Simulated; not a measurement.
C7H7CoO3⁺, that is Co(methallyl)(CO)3 with one electron fewer. Charge 1, multiplicity 2. Geometry PBE-D4/def2-SVP, that of the neutral singlet; atoms count from 1.

Cartesian coordinates in Å:
```
Co -0.5218 -0.5437 -0.6442
C -1.0062 0.6762 0.9869
C 0.3629 0.7911 0.5869
C 1.5135 0.3537 1.4570
C 0.5326 1.2622 -0.7535
H -1.7502 1.4018 0.6239
H -1.2441 0.2102 1.9567
H 1.8741 1.2126 2.0648
H 1.2135 -0.4489 2.1587
H 2.3677 -0.0096 0.8530
H -0.1647 2.0050 -1.1703
H 1.5424 1.2713 -1.1946
C 0.7165 -1.3246 -1.6320
O 1.5279 -1.8214 -2.2970
C -1.9077 -0.1711 -1.7377
O -2.7976 0.0123 -2.4575
C -0.9716 -1.9734 0.2903
O -1.2874 -2.9037 0.9086
```

Estimate the Mulliken populations from the PBE0/def2-TZVP orbitals of the program.


| atom | charge (e) | spin (α − β) | d electrons |
| --- | --- | --- | --- |
| Co1 | 0.26 | 1.05 | 7.66 |
| C2 | -0.20 | -0.11 | – |
| C3 | 0.07 | 0.05 | – |
| C4 | -0.45 | 0.01 | – |
| C5 | -0.20 | -0.11 | – |
| H6 | 0.20 | 0.01 | – |
| H7 | 0.20 | 0.00 | – |
| H8 | 0.21 | 0.02 | – |
| H9 | 0.16 | 0.00 | – |
| H10 | 0.16 | 0.00 | – |
| H11 | 0.20 | 0.01 | – |
| H12 | 0.20 | 0.00 | – |
| C13 | 0.06 | -0.01 | – |
| O14 | 0.01 | 0.01 | – |
| C15 | 0.03 | 0.06 | – |
| O16 | 0.01 | -0.01 | – |
| C17 | 0.06 | 0.00 | – |
| O18 | 0.01 | 0.01 | – |
Mulliken values depend strongly on the basis.

Where does the spin sit?

Summed by element: Co 1.05, C -0.12, H 0.05, O 0.01, of 1 unpaired in all. Largest on single atoms: Co1 1.05, C2 -0.11, C5 -0.11.

And the Mayer bond orders between heavy atoms (over 0.3)?

Co1–C2 0.56 (2.09 Å); Co1–C3 0.37 (2.02 Å); Co1–C5 0.56 (2.09 Å); Co1–C13 0.80 (1.77 Å); Co1–C15 0.80 (1.80 Å); Co1–C17 0.80 (1.77 Å); C2–C3 1.19 (1.43 Å); C3–C4 1.02 (1.51 Å); C3–C5 1.19 (1.43 Å); C13–O14 2.40 (1.16 Å); C15–O16 2.41 (1.16 Å); C17–O18 2.40 (1.16 Å).
